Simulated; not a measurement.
Species: Ra21+. Configuration: [Kr] 4d10 4f13 5s2 5p5 6s1 (not the ground configuration). Method: scalar-relativistic Kohn-Sham, exchange-only B88, spin-unpolarised, spherical densities, finite nucleus; Fermi nuclear charge, rms radius 5.7211 fm; computed with a radial shooting solver on a logarithmic mesh with Libxc functionals.

Local quantities along the radius. ELF = 1/(1 + alpha^2) is the electron localisation function; alpha = (tau - tau_W)/tau_unif compares the Pauli kinetic energy density with that of the uniform gas. tau is taken from the large components.

```
   r/bohr * ELF (the largest magnitude, 0.999, reaches the edge; | marks zero)
 0.001308 |                                                      *
 0.001731 |                                                      *
  0.00229 |                                                      *
  0.00303 |                                                      *
 0.003977 |                                                      *
 0.005263 |                                                      *
 0.006963 |                                                     *
 0.009213 |                                                  *
  0.01209 |                                         *
    0.016 |                         *
  0.02117 |                 *
  0.02801 |                         *
  0.03677 |                                     *
  0.04865 |                                       *
  0.06437 |                          *
  0.08517 |                   *
   0.1118 |                                 *
   0.1479 |                                     *
   0.1957 |                  *
    0.259 |                        *
   0.3426 |                                      *
   0.4497 |                              *
    0.595 |                   *
   0.7873 |                           *
    1.042 |           *
    1.367 |         *
    1.809 |                       *
    2.394 |                        *
```

On this mesh the ELF has minima near r = 0.021, 0.085, 0.22, 0.60, 1.2 bohr, which separate the shells, and maxima near 0.042 (0.74), 0.13 (0.71), 0.34 (0.71), 0.79 (0.50), 2.1 (0.51).

Self-consistent cycle (total energy in hartree, residual of the potential): 1: -24595.86265, 8e+01; 2: -24720.72309, 5e+01; 3: -24784.04292, 3e+00; 4: -24785.15736, 2e+00; 5: -24784.97711, 1e-01; 6: -24784.97694, 4e-02; 7: -24784.97758, 3e-03; 8: -24784.97765, 3e-05; 9: -24784.97765, 6e-05; 10: -24784.97765, 3e-05; 11: -24784.97765, 2e-05; 12: -24784.97765, 2e-07; 13: -24784.97765, 3e-08; 14: -24784.97765, 8e-09.

The calculation behind this took 0.15 s on one thread of Arm Neoverse V2. The host was shared, so the time is rough.
